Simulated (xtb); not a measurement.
C5H11Si, doublet, at a GFN2-xTB geometry.

Input for xtb:
```
$ xtb mol.xyz --gfn 0 --uhf 1 --alpb acetonitrile --json

# file mol.xyz
17

C      2.06786214     1.74813003    -0.40400846
C      0.94744866     1.17771277    -0.10424235
Si    -0.26267662    -0.19972994     0.05641011
C     -0.70919004    -0.37488162     1.90150174
C     -1.80525477     0.25556010    -0.96722848
C      0.42809799    -1.87456898    -0.57640950
H      2.24392170     2.80739708    -0.24657127
H      2.92197778     1.22572443    -0.83410363
H     -1.43197317    -1.17002222     2.05988663
H     -1.13933223     0.54240514     2.29074624
H      0.16790572    -0.60475005     2.49848666
H     -2.25043938     1.18136668    -0.61700064
H     -1.55643430     0.38754955    -2.01566091
H     -2.56445753    -0.51865903    -0.90469755
H      1.31483648    -2.16476627    -0.02132360
H     -0.30374718    -2.67051690    -0.47201190
H      0.70143109    -1.81122300    -1.62516930
```

### Question
Give the total energy at the level GFN0-xTB with ALPB(acetonitrile) in xtb.

### Answer
-18.3855 Eh

### Question
Predict the partial charges in atom order from GFN0-xTB with ALPB(acetonitrile).

### Answer
C1 -0.23, C2 -0.33, Si3 0.70, C4 -0.77, C5 -0.77, C6 -0.77, H7 0.13, H8 0.13, H9 0.21, H10 0.21, H11 0.21, H12 0.21, H13 0.21, H14 0.21, H15 0.21, H16 0.21, H17 0.21
